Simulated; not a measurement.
Computed with an electronic-structure code on PBE0-D4/def2-TZVP structures; ΔE is electronic, products minus reactants. CCSD(T)/CBS is the MP2 limit (def2-TZVPP, def2-QZVPP) plus CCSD(T) − MP2 in def2-TZVPP, frozen cores. This one scheme is used for every species. DFT in def2-TZVPP. For Ga outer-core shells are correlated without core-valence functions, which leaves a few kJ/mol of doubt a bond. Scalar relativity is left out up to krypton. One conformer a species, not always the lowest.

`C[CH2][Ga]([OH])[OH]` + H–F → `[OH][Ga]([OH])[CH2]F` + CH₄  (substitution at a C–C bond)

CCSD(T)/CBS gives +62.9 kJ/mol.

Another level gave +35.5 kJ/mol. Which?
A. HF/def2-TZVPP
B. CCSD(T)/def2-TZVPP
C. PBE-D4/def2-TZVPP
D. PBE0-D4/def2-TZVPP

A. HF/def2-TZVPP 35.5, PBE-D4 46.0, CCSD(T)/def2-TZVPP 56.5, PBE0-D4 52.1 kJ/mol.

Largest T1 diagnostic among the species: 0.014.

In def2-TZVPP, CCSD(T) changes the Hartree–Fock value by +21.0 kJ/mol (the triples alone add +1.5 kJ/mol) and MP2 changes it by +31.7 kJ/mol. From PBE to PBE0 (25 % exact exchange), in def2-TZVPP and without D4, ΔE moves by +6.6 kJ/mol. The D4 term adds +6.9 kJ/mol with B3LYP and +3.8 kJ/mol with PBE0; it sums over pairs of atoms, weighted by their polarisabilities, and B3LYP, whose exchange is more repulsive, gets the larger term.

B3LYP here is the variant with VWN-RPA as its local correlation; programs differ in this.

CCSD(T)/CBS has its own doubt, a few kJ/mol and more with outer-core shells, so smaller differences from it don't rank the levels.

Wall-clock times of runs on species here (2 to 12 atoms): PBE-D4/def2-TZVPP single point (4 runs), 0.2 to 2.7 s each; PBE0-D4/def2-TZVP vibrational analysis (3 runs), 1.2 s to 2.8 min each; PBE0-D4/def2-TZVP relaxation (4 runs), 0.76 s to 2.7 min each; CCSD(T)/def2-TZVPP single point (4 runs), 0.25 s to 5.3 min each. They ran on 2 to 4 threads of Arm Neoverse V2 (where recorded). Some hosts were shared, and the program was a development build.
